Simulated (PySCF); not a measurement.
The numbers are results of PySCF with PBE-D3(BJ)/def2-TZVP // PBE0-D4/def2-TZVP, not measurements. Isolated molecules, 0 K electronic values unless said otherwise. Excitations are Tamm–Dancoff values on a coarser integration grid. The basis has no diffuse functions, so Rydberg states are missing or too high.

Reference species (SMILES): `F/C=C/Cl` (neutral, multiplicity 1).

```
Quantity                  Result
----------------------  --------
LUMO                    -1.17 eV
S1 excitation (TDA)      6.06 eV
S1 oscillator strength     0.001
```

Changed species: `C=C(F)Cl`.

### Question
Predict the effect on the LUMO, S1 excitation (TDA) and S1 oscillator strength.

### Answer
the LUMO goes up by 0.07 eV, to -1.10 eV; the S1 excitation (TDA) rises by 0.32 eV, to 6.38 eV; the S1 oscillator strength is nearly the same.
